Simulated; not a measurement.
Consider the cleavage of the Si–Si bond: `CO[Si](N)(O)[SiH3]` + `CC(C)S` → `CC(C)S[SiH3]` + `CO[SiH](N)O`.

Program: an electronic-structure code. Geometries: PBE0-D4/def2-TZVP. ΔE: electronic, gas phase. CBS: MP2 limit from def2 TZ/QZ plus the TZ coupled-cluster correction, frozen cores. Functionals use def2-TZVPP. B3LYP here is the variant with VWN-RPA as its local correlation; programs differ in this. One conformer a species, not always the lowest.

| level | ΔE (kcal/mol) |
| --- | --- |
| r2SCAN-D4 | -14.0 |
| PBE0 | -13.0 |
| B3LYP | -13.9 |
| SCS-MP2/def2-QZVPP | -16.9 |

Task: What does CCSD(T)/CBS give? (Best estimate.)

Result: The calculation gave: -15.1 kcal/mol. The listed levels differ from it by 1.1, 2.1, 1.2, -1.8 kcal/mol.

Largest T1 diagnostic among the species: 0.012.

From PBE to PBE0 (25 % exact exchange), in def2-TZVPP and without D4, ΔE moves by −1.3 kcal/mol.

CCSD(T)/CBS has its own doubt, a few kJ/mol and more with outer-core shells, so smaller differences from it don't rank the levels.

Wall times of runs on species here: PBE0-D4/def2-TZVP vibrational analysis (2 runs), 93 s to 2.9 min each. They ran on 4 threads of Arm Neoverse V1 (where recorded). Some shared hosts; development build.
